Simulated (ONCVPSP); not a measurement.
Pseudopotential generation for iodine (I): ONCV, PBE, non-relativistic.

I (Z = 53), optimised norm-conserving Vanderbilt (ONCV), made with ONCVPSP 4.0.1 (PBE, non-relativistic). Core [Kr], reference 4d10 5s2 5p3 (charge +2). Waves: 5s: rc 1.60 bohr, ncon 4, nbas 8, qcut 4.1 1/bohr, 2 projectors, debl 3.5 Ha; 5p: rc 1.80 bohr, ncon 4, nbas 7, qcut 4.6 1/bohr, 1 projector; 4d: rc 0.85 bohr, ncon 4, nbas 9, qcut 10.4 1/bohr, local. Local part: the d channel. Core correction: Teter function, parameters optimised by the program.

All-electron outer shells of the reference configuration (PBE, non-relativistic, ld1.x):

```tsv
shell	level (eV)	outermost node (bohr)	outermost maximum (bohr)
4s	-187.15	0.39	0.71
4p	-144.89	0.38	0.73
4d	-72.83	0.35	0.77
5s	-34.29	0.92	1.74
5p	-24.40	0.97	1.95
```

(1) Is a potential produced?

## Answers

(1) No. ONCVPSP 4.0.1 stopped with "ERROR pspot: first pseudo wave function has node, program will stop": the optimised pseudo-wave of the first projector has a node, so the radial equation cannot be inverted for a potential. It happened in the s channel.

Run time: the ONCVPSP run behind this lasted 0.22 s of wall time on one thread (processor not recorded).
